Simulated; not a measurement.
Ra LXX, 19 electrons, occupied as [Ar] 3d1.

Calculated with a radial shooting solver on a logarithmic mesh with Libxc functionals: scalar-relativistic Kohn-Sham, BLYP, spin-polarised, spherical densities, finite nucleus; open shells are filled with parallel spins first (spin-orbit coupling, left out, can overturn this in heavy ions); Fermi nuclear charge, rms radius 5.7211 fm.

Energy parts (eV):
total: -530317.16
kinetic: 632412.16
electron-nucleus: -1210271.10
Hartree: 53810.39
exchange-correlation: -6268.61

Orbitals (lengths in bohr, moments of r in powers of bohr; r(90%) holds 90 % of the orbital's charge):
orbital  occ.  eigenvalue (eV)  r(90%)
1s up       1        -109767.8  0.0268
1s down     1        -109767.7  0.0268
2s up       1        -24638.65  0.0946
2s down     1        -24631.61  0.0946
2p up       3        -21655.16  0.0911
2p down     3        -21649.27  0.0911
3s up       1        -9593.497   0.218
3s down     1        -9584.772   0.218
3p up       3        -8733.815   0.223
3p down     3        -8725.187   0.223
3d up       1        -8077.057   0.204
3d down     0        -8066.053   0.204

The highest occupied level is 3d up at -8077.1 eV. For comparison, the ionisation energy in NIST's Atomic Spectra Database is 8250 eV (theoretical). In exact Kohn-Sham theory the highest level is minus the ionisation energy, but local and semilocal functionals leave it too shallow, through self-interaction and a potential that decays too fast; potentials with the right tail come closer. Spin moment in Bohr magnetons: 1. The spin density at the nucleus is -53.7 e/bohr^3 (1s -8.4, 2s -166.3, 3s 121.1). Summed over all electrons, <r^2> = 0.2602 bohr^2, which gives a Langevin (diamagnetic) susceptibility term of -0.206 x 10^-6 cm^3/mol. The electron density at the nucleus is 4.831e+06 e/bohr^3 (large components only). The density falls to 0.001 e/bohr^3 at r = 0.49 bohr.

Time and hardware: the run behind this took 0.13 s of wall time on one thread (processor not recorded).
